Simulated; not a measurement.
Results of a calculation; reference values are marked as such.
Task: Neutral francium, [Rn] 7s1. Level of theory: non-relativistic Kohn-Sham, exchange-only PBE, spin-polarised, spherical densities, point nucleus (a radial shooting solver on a logarithmic mesh with Libxc functionals). Every spin shell is full or empty, so the densities are truly spherical. Functionals are evaluated on that one density, not self-consistently. Rank these exchange functionals by their error against the exact value of the orbitals, and give that value: LDA, PBE, OPTX, SOGGA, EV93, r2SCAN, Tao-Mo, MVS.

Result: Exact: -394.275 hartree. From best to worst, with 100 (|E| - |E exact|)/|E exact| (equal figures are ties): MVS +0.03, r2SCAN -0.23, PBE -0.38, EV93 -0.58, Tao-Mo -0.87, SOGGA -1.79, OPTX +1.94, LDA -3.70.

Cost: the calculation behind this took 0.22 s of wall time on one thread (processor not recorded).
